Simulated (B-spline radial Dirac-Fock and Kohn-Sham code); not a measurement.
Ionisation energies of fermium ions, computed and tabulated

Method: Dirac-Fock ΔSCF + Breit + QED. Computed with a B-spline atomic structure program. Each value is the difference of the configuration-average energies of two neighbouring ions in their tabulated ground configurations. The model has no electron correlation. NIST's values refer to the lowest levels; many for high charge states are themselves semi-empirical or theoretical. Where a p, d or f shell is open in either ion the computed value averages over both j values and all terms, while the table refers to the lowest levels; that difference holds spin-orbit splitting (largest in heavy or highly charged ions), term energies where several electrons share open shells, and correlation, and it can reach 10 % or more.

```tsv
ion	configuration	computed (eV)	NIST (eV)	kind	NIST − computed (eV)
Fm⁷⁴⁺	[Ar] 3d8	9693.5	9570 ± 90	theoretical	-123.53
Fm⁷⁵⁺	[Ar] 3d7	9889.1	9770 ± 100	theoretical	-119.12
Fm⁷⁶⁺	[Ar] 3d6	10086.3	9970 ± 110	theoretical	-116.34
Fm⁷⁷⁺	[Ar] 3d5	10285.2	10160 ± 120	theoretical	-125.18
Fm⁷⁸⁺	[Ar] 3d4	10485.6	10660 ± 120	theoretical	+174.36
Fm⁷⁹⁺	[Ar] 3d3	10687.7	10860 ± 140	theoretical	+172.28
Fm⁸⁰⁺	[Ar] 3d2	10891.4	11080 ± 150	theoretical	+188.58
Fm⁸¹⁺	[Ar] 3d1	11096.8	11280 ± 160	theoretical	+183.25
Fm⁸²⁺	[Ne] 3s2 3p6	12375.8	11850 ± 170	theoretical	-525.76
Fm⁸³⁺	[Ne] 3s2 3p5	12562.0	12020 ± 190	theoretical	-542.01
Fm⁸⁴⁺	[Ne] 3s2 3p4	12749.3	12220 ± 200	theoretical	-529.34
Fm⁸⁵⁺	[Ne] 3s2 3p3	12937.7	12390 ± 220	theoretical	-547.73
Fm⁸⁶⁺	[Ne] 3s2 3p2	13127.2	14180 ± 240	theoretical	+1052.82
Fm⁸⁷⁺	[Ne] 3s2 3p1	13317.7	14400 ± 250	theoretical	+1082.31
Fm⁸⁸⁺	[Ne] 3s2	14839.7	14800 ± 300	theoretical	-39.66
Fm⁸⁹⁺	[Ne] 3s1	15042.7	15000 ± 300	theoretical	-42.75
Fm⁹⁰⁺	[He] 2s2 2p6	32331.1	30300 ± 300	theoretical	-2031.13
Fm⁹¹⁺	[He] 2s2 2p5	32849.2	30800 ± 300	theoretical	-2049.18
```

Question: Where in this range is the largest relative jump, and why?

Answer: From Fm⁸⁹⁺ (15042.7 eV) to Fm⁹⁰⁺ (32331.1 eV), a factor of 2.15. The configuration goes from [Ne] 3s1 to [He] 2s2 2p6, so the next electron comes out of a deeper subshell.
